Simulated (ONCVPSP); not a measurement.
## Building the ONCV potential for rubidium (PBE, scalar-relativistic).

rubidium, optimised norm-conserving Vanderbilt (ONCV), made with ONCVPSP 4.0.1 (PBE, scalar-relativistic). Core [Ar] 3d10, reference 4s2 4p6 5s1. Waves: 4s+5s: rc 2.90 bohr, ncon 5, nbas 9, qcut 3.1 1/bohr, 2 projectors; 4p: rc 2.60 bohr, ncon 3, nbas 7, qcut 6.6 1/bohr, 2 projectors, debl 2.1 Ha; d scattering state at 0.23 Ha: rc 3.10 bohr, ncon 4, nbas 9, qcut 2.9 1/bohr, 2 projectors, debl 3 Ha. Local part: polynomial inside 1.70 bohr (lpopt 3, dvloc0 1 Ha). Core correction: Teter function, fcfact 5.5, rcfact 1.4.

All-electron outer shells of the reference configuration (PBE, scalar-relativistic, ld1.x):

```json
{"shell": "3d", "level (eV)": "-103.96", "outermost node (bohr)": "–", "outermost maximum (bohr)": "0.39"}
{"shell": "4s", "level (eV)": "-31.89", "outermost node (bohr)": "0.62", "outermost maximum (bohr)": "1.25"}
{"shell": "4p", "level (eV)": "-15.96", "outermost node (bohr)": "0.64", "outermost maximum (bohr)": "1.42"}
{"shell": "5s", "level (eV)": "-2.23", "outermost node (bohr)": "1.79", "outermost maximum (bohr)": "4.38"}
```

Calculated quality:

| Quantity | Value |
| --- | --- |
| Cutoffs needed | 6.5 Ha and 8.8 Ha (the cutoffs (Ha) at which the residual kinetic energy of the hardest occupied pseudo-wave falls to 1 and 0.1 mHa per electron) The cutoffs count occupied waves only; projector 2 of the d channel, the hardest unoccupied one, needs 36 Ha at the loose tolerance. |
| Ghost test | no bound ghost flagged; no localised positive-energy state flagged |
| Largest excitation error | -288 meV (all-electron minus pseudo) for 4s1 4p6 5s1, out of 4 test configurations |
| rms error of d²Exc/dni dnj | 3.74 mHa without and 2.46 mHa with the model core |

Generation and tests took about 16 s on one core of a shared server CPU.
